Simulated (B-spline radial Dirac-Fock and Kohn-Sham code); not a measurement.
X-ray lines that fill the 2p3/2 vacancy in Sg⁺

System: seaborgium as Sg⁺, configuration [Rn] 5f14 6d3 7s2 (predicted ground configuration).

These are calculated numbers from a radial B-spline solver; the model is one-electron (LDA, Dirac) transition rates at Dirac-Fock energies.

| line | multipole | energy (eV) | width (meV) | share (%) |
| --- | --- | --- | --- | --- |
| Lℓ | E1 | 15189.0 | 383 | 5.54 |
| L3-M2 | E2 | 15665.5 | 5.17 | 0.0747 |
| L3-M3 | E2 | 17557.4 | 4.90 | 0.0708 |
| Lα2 | E1 | 18281.6 | 511 | 7.38 |
| Lα1 | E1 | 18623.2 | 4470 | 64.7 |
| Lβ6 | E1 | 21472.0 | 99.4 | 1.44 |
| L3-N3 | E2 | 22228.4 | 1.41 | 0.0204 |
| Lβ15 | E1 | 22577.9 | 108 | 1.56 |
| Lβ2 | E1 | 22668.5 | 1010 | 14.6 |
| L3-N6 | E2 | 23129.6 | 2.32 | 0.0335 |
| L3-N7 | E2 | 23154.9 | 12.5 | 0.181 |
| Lβ7 | E1 | 23315.2 | 28.4 | 0.410 |
| L3-O4 | E1 | 23699.2 | 24.6 | 0.355 |
| Lβ5 | E1 | 23720.2 | 230 | 3.33 |
| L3-P1 | E1 | 23822.5 | 6.20 | 0.0897 |
| L3-O7 | E2 | 23890.3 | 2.25 | 0.0326 |
| L3-P5 | E1 | 23918.7 | 6.32 | 0.0914 |

The listed lines hold 99.9 % of the radiative rate. The radiative width is 6.92 eV in the length form and 7.02 eV in the velocity form; the two differ because the transition energies are not eigenvalue differences of the potential that gave the orbitals.
